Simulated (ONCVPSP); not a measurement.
# Potentials for radium (Ra) compared

Generated with ld1.x 7.5 (TM, RRKJ, ultrasoft, PAW), atompaw 4.2 or ONCVPSP 4.0.1. The cutoff is in Ry: for ld1.x and atompaw files where the sum of valence levels is converged to 10 mRy in a Bessel basis, for ONCV files where the hardest occupied wave has 1 mHa per electron of residual kinetic energy. The error is the largest all-electron minus pseudo excitation energy over each file’s own four to seven test configurations (ionisations up to +4, promotions, holes and added fractions of an electron), all of which were solved. The labels leave out finer settings (local radius, basis sizes, second energies), which also bear on the numbers. Spin-polarised tests are not counted. The rows are a selection from randomly drawn settings: files with unsolved tests, undetermined cutoffs or missed reference levels are left out.

A true bound ghost makes a file unfit for plane-wave use even where its test errors are small: the radial tests pick states by their node count and pass the ghost by.

```tsv
potential	cutoff (Ry)	largest error (meV)	bound ghosts
ONCV, PBE, scalar-relativistic, rc 2.50/3.60/2.50 (spd), local d, core correction yes, reference 6s2 6p6 7s1 7p1, qcut 5/3.5/3.5, projectors 2/2/0	19	-1.1	s
ONCV, PBE, scalar-relativistic, rc 2.75/3.15/2.50 (spd), local smoothed, core correction no, reference 6s2 6p6 7s1.5, qcut 4.2/4.8/4.1, projectors 2/2/2	12	-44	none
ONCV, PBE, scalar-relativistic, rc 2.75/3.50/2.95 (spd), local smoothed, core correction no, reference 6s2 6p6, qcut 5.4/3.2/2.9, projectors 2/2/2	17	-56	none
```

(1) Fill in the row for Ra: ONCV, PBE, scalar-relativistic, rc 3.15/2.15/3.25 (spd), local smoothed, core correction yes, reference 6s2 6p6 7s1.75, qcut 3.3/3.3/3.3, projectors 2/2/2.

(2) Fill in the row for Ra: ONCV, PBE, non-relativistic, rc 3.35/2.10/3.05 (spd), local smoothed, core correction no, reference 6s2 6p6 7s1, qcut 4.4/3.4/2.8, projectors 2/1/2.

(3) Fill in the row for Ra: ONCV, PBE, fully relativistic, rc 2.20/3.10/2.45 (spd), local smoothed, core correction yes, reference 6s2 6p6 7s1, qcut 4.5/3.9/3.9, projectors 2/2/2.

Results:

(1) cutoff 36 Ry, largest error -9.3 meV, bound ghosts: none.

(2) cutoff 42 Ry, largest error +3.9 meV, bound ghosts: none.

(3) cutoff 17 Ry, largest error +2.1 meV, bound ghosts: none.

Timing: 6 timed runs behind this needed 4.2 to 6.8 s of wall time each (median 4.7 s), on one thread (processor not recorded).
